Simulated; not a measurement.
A set of 12 reactions (carbene extrusion), with CCSD(T)/CBS values in kJ/mol:

| reaction | ΔE |
| --- | --- |
| `C[SiH2]N[SiH2]Cl` → `[CH2]` (triplet) + `[SiH3]N[SiH2]Cl` | 483.9 |
| `NB(Cl)CO` → `[CH2]` (triplet) + `NB(O)Cl` | 267.9 |
| `CC(=O)CC=O` → `CC(=O)C=O` + `[CH2]` (triplet) | 450.8 |
| `C[BH][GeH2][F]` → `[BH2][GeH2][F]` + `[CH2]` (triplet) | 488.2 |
| `CBF` → `BF` + `[CH2]` (triplet) | 491.6 |
| `C=COC(C)F` → `C=COC` + `[CH]F` | 421.9 |
| CH₃NH₂ → `[CH2]` (triplet) + NH₃ | 391.3 |
| `FCC(F)F` → `F[C]F` + `CF` | 253.3 |
| `FC[SiH3]` → `[CH]F` + SiH₄ | 375.2 |
| `O[SiH](O)CF` → `[CH]F` + `O[SiH2]O` | 383.3 |
| `C[CH2][Sn][OH]` → `[CH2]` (triplet) + `[CH3][Sn][OH]` | 424.0 |
| `[CH3][In]([NH2])[Cl]` → `[CH2]` (triplet) + `[NH2][InH][Cl]` | 468.9 |

Isolated molecules relaxed with PBE0-D4/def2-TZVP; ΔE leaves out vibrations. CBS: MP2 limit from def2 TZ/QZ plus the TZ coupled-cluster correction, frozen cores. Small cases extrapolate CCSD(T) itself. DFT in def2-TZVPP. B3LYP here is the variant with VWN-RPA as its local correlation; programs differ in this. Triplets are unrestricted, without spin–orbit coupling. def2 core potentials past Kr. For Ge, In, Sn outer-core shells are correlated without core-valence functions, which leaves a few kJ/mol of doubt a bond. Scalar relativity is left out up to krypton. One conformer a species, not always the lowest.

(1) Give the mean, mean absolute and largest difference (level minus CCSD(T)/CBS, kJ/mol) for: PBE-D4, r2SCAN-D4, PBE0-D4, ωB97M-V, B2PLYP, r2SCAN, PBE0, B3LYP, HF/def2-TZVPP, SCS-MP2/def2-TZVPP, SCS-MP2/def2-QZVPP, HF/CBS(def2), MP2/CBS(def2), CCSD/CBS(def2). (Estimate.)

The largest T1 diagnostic in the set is 0.018, for `[CH]F` (customary mark 0.02).

CCSD(T)/CBS is a level of theory with its own doubt, and the functionals carry their triple-zeta basis error, so these figures describe this set and don't rank the functionals.

Answers

(1) The calculation gave: 
```json
{"level": "PBE-D4", "mean": "10.3", "mean absolute": "10.3", "largest": "17.0"}
{"level": "r2SCAN-D4", "mean": "-7.1", "mean absolute": "20.3", "largest": "-28.1"}
{"level": "PBE0-D4", "mean": "6.9", "mean absolute": "9.1", "largest": "24.4"}
{"level": "ωB97M-V", "mean": "1.4", "mean absolute": "3.3", "largest": "6.7"}
{"level": "B2PLYP", "mean": "-7.2", "mean absolute": "7.2", "largest": "-11.6"}
{"level": "r2SCAN", "mean": "-8.7", "mean absolute": "20.8", "largest": "-29.5"}
{"level": "PBE0", "mean": "2.0", "mean absolute": "9.3", "largest": "19.6"}
{"level": "B3LYP", "mean": "-14.1", "mean absolute": "14.1", "largest": "-20.9"}
{"level": "HF/def2-TZVPP", "mean": "-113.9", "mean absolute": "113.9", "largest": "-159.2"}
{"level": "SCS-MP2/def2-TZVPP", "mean": "0.7", "mean absolute": "1.4", "largest": "4.2"}
{"level": "SCS-MP2/def2-QZVPP", "mean": "7.3", "mean absolute": "7.3", "largest": "11.3"}
{"level": "HF/CBS(def2)", "mean": "-114.3", "mean absolute": "114.3", "largest": "-159.0"}
{"level": "MP2/CBS(def2)", "mean": "16.8", "mean absolute": "16.8", "largest": "27.6"}
{"level": "CCSD/CBS(def2)", "mean": "-8.2", "mean absolute": "8.4", "largest": "-12.5"}
```

Wall times of runs on species here (3 to 13 atoms): PBE0-D4/def2-TZVPP single point (27 runs), 0.3 to 8.5 s each on 2 to 4 threads; r2SCAN-D4/def2-TZVPP single point (27 runs), 0.7 to 11 s each on 2 to 4 threads; wB97M-V/def2-TZVPP single point (27 runs), 1.1 to 33 s each on 2 to 4 threads; CCSD(T)/def2-QZVPP single point (11 runs), 4.8 to 23 s each on 2 threads, plus one NVIDIA H100 GPU for 5 of the runs; PBE0-D4/def2-TZVP relaxation (27 runs), 1.9 to 62 s each on 2 to 4 threads, plus one NVIDIA H100 GPU for 2 of the runs; PBE0-D4/def2-TZVP vibrational analysis (24 runs), 1.9 s to 4.1 min each on 2 to 4 threads, plus one NVIDIA H100 GPU for one of the runs. They ran on various AMD EPYC, Arm Neoverse and Intel Xeon processors (where recorded). Some hosts and some GPUs were shared, and the program was a development build.
